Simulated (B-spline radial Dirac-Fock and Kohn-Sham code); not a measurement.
# Relativistic shifts of the levels of Rf⁹⁺

System: the Rf⁹⁺ ion, configuration [Rn] 5f9 (tabulated as the ground configuration, which this calculation does not bear out).

Both columns are ΔSCF binding energies of the configuration average from a radial B-spline solver: non-relativistic Hartree-Fock with a point nucleus, and Dirac-Fock with a finite nucleus and the Coulomb interaction alone, averaged over the two j levels with weights 2j+1.

| shell | Hartree-Fock (eV) | Dirac-Fock (eV) | shift (eV) | shift (%) |
| --- | --- | --- | --- | --- |
| 1s | 130436.3 | 158111.4 | +27675.09 | +21.22 |
| 2s | 23484.3 | 31318.1 | +7833.73 | +33.36 |
| 2p | 22790.9 | 25525.8 | +2734.93 | +12.00 |
| 3s | 6346.9 | 8401.7 | +2054.86 | +32.38 |
| 3p | 5999.7 | 6794.6 | +794.81 | +13.25 |
| 3d | 5357.6 | 5323.7 | -33.86 | -0.63 |
| 4s | 1861.6 | 2450.0 | +588.39 | +31.61 |
| 4p | 1693.1 | 1913.4 | +220.27 | +13.01 |
| 4d | 1379.2 | 1364.9 | -14.29 | -1.04 |
| 4f | 938.8 | 872.0 | -66.81 | -7.12 |
| 5s | 556.0 | 715.6 | +159.57 | +28.70 |
| 5p | 482.7 | 535.8 | +53.08 | +11.00 |
| 5d | 350.0 | 340.5 | -9.48 | -2.71 |
| 5f | 188.2 | 171.1 | -17.11 | -9.09 |
| 6s | 188.2 | 226.8 | +38.57 | +20.50 |
| 6p | 159.7 | 170.6 | +10.96 | +6.86 |

Relativity binds 1s, 2s, 2p, 3s, 3p, 4s, 4p, 5s, 5p, 6s, 6p more strongly, among those listed most of all 2s in relative terms, and 3d, 4d, 4f, 5d, 5f more weakly, because the contracted s and p shells screen the nucleus better.
